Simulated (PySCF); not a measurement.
**At⁺: excitation energy**

At⁺ [Xe] 4f14 5d10 6s2 6p4 (3P) → At⁺ [Xe] 4f14 5d10 6s2 6p3 6d1 (5D), as a difference of total energies. Calculation: PySCF 2.14, in aug-cc-pwCVTZ-DK3 (11s10p8d5f1g, 125 functions); scalar relativity by spin-free X2C-1e. Correlated levels: valence: [Xe] 4f14 5d10 frozen. The calculations carry no spin-orbit coupling.

```csv
method,excitation energy (eV)
UHF,9.226
MP2 (valence),9.654
SCS-MP2 (valence),9.824
CCSD (valence),9.736
CCSD(T) (valence),9.752
```

**Question.** How much does correlation contribute at CCSD(T) (valence)?

**Answer.** 9.752 − (9.226) = 0.526 eV, measured against UHF.

Spin-orbit coupling is strong in these open shells (close to jj coupling). The scalar numbers leave it out and a first-order estimate fails, so it can dominate the gap to the real levels.

The promoted electron is Rydberg-like, and one or two diffuse shells describe it only roughly, which tends to raise the upper state.
